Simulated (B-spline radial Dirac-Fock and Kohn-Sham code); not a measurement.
# Muonic X-ray lines of ²⁷⁰Bh

Nucleus: ²⁷⁰Bh, uniformly charged sphere, rms radius 5.9733 fm (empirical formula).

Input of the calculation (task.json; shells as n, l, electrons):

```json
{"items": [{
  "Z": 107,
  "q": 0,
  "cfg": [[1, 0, 2], [2, 0, 2], [2, 1, 6], [3, 0, 2], [3, 1, 6], [3, 2, 10], [4, 0, 2], [4, 1, 6], [4, 2, 10], [4, 3, 14], [5, 0, 2], [5, 1, 6], [5, 2, 10], [5, 3, 14], [6, 0, 2], [6, 1, 6], [6, 2, 5], [7, 0, 2]],
  "A": 270,
  "rrms": 5.9733,
  "do": "muonic",
  "nuclei": [[270, 270.133366, 5.9733, "empirical formula", "sphere"]]
}]}
```

Run with: `python xray2_run.py task.json out`

Level of theory: the Dirac equation of a negative muon with reduced mass in the field of a spherical finite nucleus, with the Uehling potential to all orders; nuclear polarisation, deformation, hyperfine structure, self-energy, higher-order vacuum polarisation, relativistic recoil and electron screening are left out; an atomic code on a B-spline grid. For strongly deformed nuclei the low levels mix with nuclear rotations, which this model lacks.

```tsv
transition	energy (keV)	point nucleus, no QED (keV)
2p3/2 → 1s1/2	7299	31250
2p1/2 → 1s1/2	6990	29210
3p3/2 → 1s1/2	11360	35860
3d5/2 → 2p3/2	3881	4741
3d3/2 → 2p1/2	4074	6646
4f7/2 → 3d5/2	1607	1608
4f5/2 → 3d3/2	1696	1717
5g9/2 → 4f7/2	740.2	736.0
6h11/2 → 5g9/2	399.4	397.6
```

The 2p fine-structure splitting is 309.4 keV, and 2s lies 2285 keV above 2p1/2.
